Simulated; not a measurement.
`CO[Si]1(Cl)CO1` + `NC(N)O` → `COC(N)N` + `O[Si]1(Cl)CO1`  (substitution at a C–O bond)

Calculated with an electronic-structure code (gas phase, PBE0-D4/def2-TZVP geometries, no zero-point term in ΔE). CCSD(T)/CBS is the MP2 limit (def2-TZVPP, def2-QZVPP) plus CCSD(T) − MP2 in def2-TZVPP, frozen cores. Functionals use def2-TZVPP. Each species was taken in one conformer, which may not be the lowest.

`CO[Si]1(Cl)CO1`:

Z-matrix (Å, degrees):
```
C
O 1 1.413
H 1 1.090 2 108.0
H 1 1.092 2 109.8 3 118.8
H 1 1.093 2 111.5 3 -119.9
Si 2 1.606 1 131.3 3 147.7
C 6 1.782 2 123.3 1 -178.5
Cl 6 2.033 2 110.0 1 -20.5
O 6 1.630 2 120.3 1 118.7
H 7 1.088 6 122.1 2 -7.7
H 7 1.087 6 123.1 2 157.8
```

`NC(N)O`:

Z-matrix (Å, degrees):
```
C
N 1 1.431
O 1 1.420 2 104.5
N 1 1.430 2 107.4 3 -123.6
H 1 1.105 2 114.6 3 118.0
H 2 1.010 1 110.9 3 -56.1
H 2 1.010 1 110.3 3 -178.3
H 3 0.960 1 108.0 2 163.6
H 4 1.011 1 111.8 2 -177.4
H 4 1.014 1 109.2 2 61.4
```

`COC(N)N`:

```xyz
13

C    -0.672    1.414   -0.942
O    -0.440    0.029   -0.844
C     0.458   -0.327    0.181
N     0.838   -1.701    0.032
N    -0.141   -0.035    1.457
H     0.263    1.958   -1.134
H    -1.125    1.813   -0.030
H    -1.346    1.566   -1.785
H     1.369    0.286    0.090
H     1.257   -1.847   -0.880
H     0.011   -2.287    0.079
H     0.504   -0.272    2.200
H    -0.976   -0.598    1.578
```

`O[Si]1(Cl)CO1`:

```xyz
8

O     1.621   -0.872    0.560
Si    0.302    0.067    0.557
Cl    0.492    1.300    2.141
C    -0.769    0.441   -0.825
O    -1.157   -0.583    0.228
H     1.610   -1.632   -0.027
H    -0.656   -0.015   -1.807
H    -1.444    1.294   -0.827
```

```json
{"level": "r2SCAN-D4", "ΔE (kJ/mol)": "-16.8", "difference from CCSD(T)/CBS": "-1.2"}
{"level": "ωB97X-V", "ΔE (kJ/mol)": "-16.1", "difference from CCSD(T)/CBS": "-0.5"}
{"level": "ωB97M-V", "ΔE (kJ/mol)": "-16.5", "difference from CCSD(T)/CBS": "-0.9"}
{"level": "PBE", "ΔE (kJ/mol)": "-15.1", "difference from CCSD(T)/CBS": "0.5"}
{"level": "PBE0", "ΔE (kJ/mol)": "-15.5", "difference from CCSD(T)/CBS": "0.1"}
{"level": "SCS-MP2/def2-TZVPP", "ΔE (kJ/mol)": "-16.6", "difference from CCSD(T)/CBS": "-1.0"}
{"level": "CCSD(T)/def2-TZVPP", "ΔE (kJ/mol)": "-17.8", "difference from CCSD(T)/CBS": "-2.2"}
{"level": "HF/def2-QZVPP", "ΔE (kJ/mol)": "-12.7", "difference from CCSD(T)/CBS": "2.9"}
{"level": "MP2/def2-QZVPP", "ΔE (kJ/mol)": "-16.3", "difference from CCSD(T)/CBS": "-0.7"}
{"level": "SCS-MP2/def2-QZVPP", "ΔE (kJ/mol)": "-15.1", "difference from CCSD(T)/CBS": "0.5"}
{"level": "CCSD(T)/CBS", "ΔE (kJ/mol)": "-15.6", "difference from CCSD(T)/CBS": "0"}
```

Largest T1 diagnostic among the species: 0.012.

In def2-TZVPP, CCSD(T) changes the Hartree–Fock value by −4.1 kJ/mol (the triples alone add −0.7 kJ/mol) and MP2 changes it by −4.2 kJ/mol.

CCSD(T)/CBS has its own doubt, a few kJ/mol and more with outer-core shells, so smaller differences from it don't rank the levels.

Wall-clock times of runs on species here (8 to 13 atoms): PBE0-D4/def2-TZVPP single point (4 runs), 1.9 to 4.8 s each on 2 to 4 threads; wB97X-V/def2-TZVPP single point (4 runs), 4.4 to 11 s each on 2 to 4 threads; B97M-V/def2-TZVPP single point (2 runs), 5.5 to 10 s each on 2 threads; MP2/def2-QZVPP single point (4 runs), 15 to 35 s each on 2 to 4 threads; PBE0-D4/def2-TZVP relaxation (4 runs), 17 to 61 s each on 2 to 4 threads; CCSD(T)/def2-TZVPP single point (4 runs), 63 s to 6.2 min each on 2 to 4 threads. They ran on various AMD EPYC, Arm Neoverse and Intel Xeon processors. The hosts were shared, and the program was a development build.
